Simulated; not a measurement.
Q: Excited configurations of Pu+: one electron is placed in a higher orbital outside [Rn] 5f6. The ground configuration is [Rn] 5f6 7s1. Method: scalar-relativistic Kohn-Sham, r2SCAN, spin-unpolarised, spherical densities, finite nucleus; meta-GGA in the generalised Kohn-Sham scheme; Fermi nuclear charge, rms radius 5.8948 fm; computed with a radial shooting solver on a logarithmic mesh with Libxc functionals. Excitation = E - E(ground); binding = E(ion) - E, where the ion is the core of charge +2; n* = 2/sqrt(2 binding) in atomic units, and the quantum defect is n - n*.

outer orbital  excitation (eV)  binding (eV)     n*  quantum defect  eigenvalue (eV)  <r> (bohr)
6d                       2.069         9.140  2.440           3.560           -5.866       3.185
7p                       3.714         7.496  2.695           4.305           -5.712       5.168
7d                       6.856         4.354  3.536           3.464           -3.237       8.104
7f                       9.006         2.204  4.970           2.030           -1.667       15.73

Estimate the row for 6f.

A: excitation (eV) 7.887; binding (eV) 3.322; n* 4.047; quantum defect 1.953; eigenvalue (eV) -2.340; <r> (bohr) 9.119. The Delta-SCF ionisation energy is 11.210 eV (NIST Atomic Spectra Database: 11.5 eV, semi-empirical). Self-interaction in the functional shifts the binding energies and quantum defects, so they are the method's values and not measured ones. Spin polarisation and multiplet splitting are left out, so open shells lie too high by an amount that depends on their filling. Spin-orbit splitting is averaged out at the scalar-relativistic level.

Beside tabulated values, note that spin-unpolarised runs miss the spin-polarisation part of the exchange energy of open shells, and scalar-relativistic runs lack spin-orbit coupling.

Time and hardware: 7 timed runs behind this took 0.17 to 0.19 s of wall time each (median 0.18 s), on one thread (processor not recorded).
